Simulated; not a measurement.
Computed order of ionisation of tennessine. At each step one electron was removed from each of the four highest sub-shells of the ion before, moves of one valence electron (up to charge 6) and the configuration listed by NIST were tried, and the lowest configuration was kept. Level of theory: Dirac Kohn-Sham, PBE, spin-unpolarised, spherical densities, finite nucleus; Fermi nuclear charge, rms radius of each element as measured or else 0.836 A^(1/3) + 0.57 fm (a radial shooting solver on a logarithmic mesh with Libxc functionals). Sub-shells are occupied by j as written (lower j first in brackets).

| species | lowest configuration found | margin to the next tried (eV) | IE (eV) |
|---|---|---|---|
| Ts28+ | [Hg] 5f(5/2: 6, 7/2: 3) | 11.375 | 800.72 |
| Ts29+ | [Hg] 5f(5/2: 6, 7/2: 2) | 11.629 | 839.64 |
| Ts30+ | [Hg] 5f(5/2: 6, 7/2: 1) | 11.886 | 879.08 |
| Ts31+ | [Hg] 5f(5/2: 6, 7/2: 0) | 12.146 | 929.69 |
| Ts32+ | [Xe] 4f14 5d10 5f(5/2: 6, 7/2: 0) 6s1 | 1.757 | 961.16 |
| Ts33+ | [Xe] 4f14 5d10 5f(5/2: 6, 7/2: 0) | 5.421 | 1002.0 |
| Ts34+ | [Xe] 4f14 5d10 5f(5/2: 5, 7/2: 0) | 221.41 | 1043.7 |
| Ts35+ | [Xe] 4f14 5d10 5f(5/2: 4, 7/2: 0) | 222.05 | 1086.0 |
| Ts36+ | [Xe] 4f14 5d10 5f(5/2: 3, 7/2: 0) | 222.63 | 1128.8 |
| Ts37+ | [Xe] 4f14 5d10 5f(5/2: 2, 7/2: 0) | 223.18 | 1172.0 |
| Ts38+ | [Xe] 4f14 5d10 5f(5/2: 1, 7/2: 0) | 223.68 | 1215.8 |
| Ts39+ | [Xe] 4f14 5d10 | 224.13 | 1484.5 |

Spin polarisation and multiplet splitting are left out, so open shells lie too high by an amount that depends on their filling.

Run times: 13 timed runs behind this needed 0.18 to 0.24 s of wall time each (median 0.21 s), on one thread (processor not recorded).
